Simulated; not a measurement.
Values are calculated unless marked as measured or tabulated.
Numerical settings for the protactinium ion Pa+, [Rn] 5f2 7s2. Level of theory: scalar-relativistic Kohn-Sham, LDA (Slater exchange, Perdew-Wang correlation), spin-unpolarised, spherical densities, point nucleus (a radial shooting solver on a logarithmic mesh with Libxc functionals). The defaults (mesh step 0.008 in ln r, mesh end at 40 bohr or more with all orbitals vanishing there, Anderson mixing 0.5 over 9 steps, residual threshold near 1e-9 with the energy settled to 1e-9 hartree or 1e-11 of itself, here a cap of 52 iterations) give E = -27192.056 hartree and 5f at -9.704 eV in 14 iterations. Run on one thread of a shared host, so times are rough (Intel(R) Xeon(R) Platinum 8559C): 0.2 s of CPU time, 0.2 s wall, 14 iterations on 2686 mesh points. Changes against that run (0 stands for a change within the tolerance of the run):

| setting | iterations | converged | E (mhartree) | e(5f) (meV) | CPU (s) |
|---|---|---|---|---|---|
| mesh step in ln r 0.05 | 14 | yes | +0.514 | -0.0761 | 0.04 |
| mesh step in ln r 0.03 | 14 | yes | +0.024 | -0.0037 | 0.06 |
| mesh step in ln r 0.003 | 14 | yes | 0 | 0 | 0.48 |
| mesh end (bohr) 5 | 14 | yes | +254 | +2.93e+03 | 0.18 |
| mesh end (bohr) 2 | 13 | level above zero | +3.12e+04 | +7.41e+04 | 0.16 |
| residual threshold 1e-13 | 28 | yes | 0 | 0 | 0.25 |
| residual threshold 0.1 | 11 | yes | 0 | +0.0676 | 0.16 |
| mixing 2.5 | 15 | yes | 0 | 0 | 0.21 |
| linear mixing, mixing 1 | 52 | no | +1.19e+06 | +9.16e+03 | 1.7 |
| linear mixing, mixing 0.5 | 30 | yes | 0 | 0 | 0.34 |
| mixing history 2 | 18 | yes | 0 | 0 | 0.22 |
| iteration cap 2 | 2 | no | +33.3 | -7.51e+03 | 0.05 |

Settled on a wrong energy, with an occupied level pushed above zero by the early mesh end: mesh end (bohr) 2 (+31.2 hartree). Apart from these: settings that end as converged yet miss the energy by more than 1 mhartree: mesh end (bohr) 5 (+0.254 hartree). A mesh that ends early acts as a hard wall.
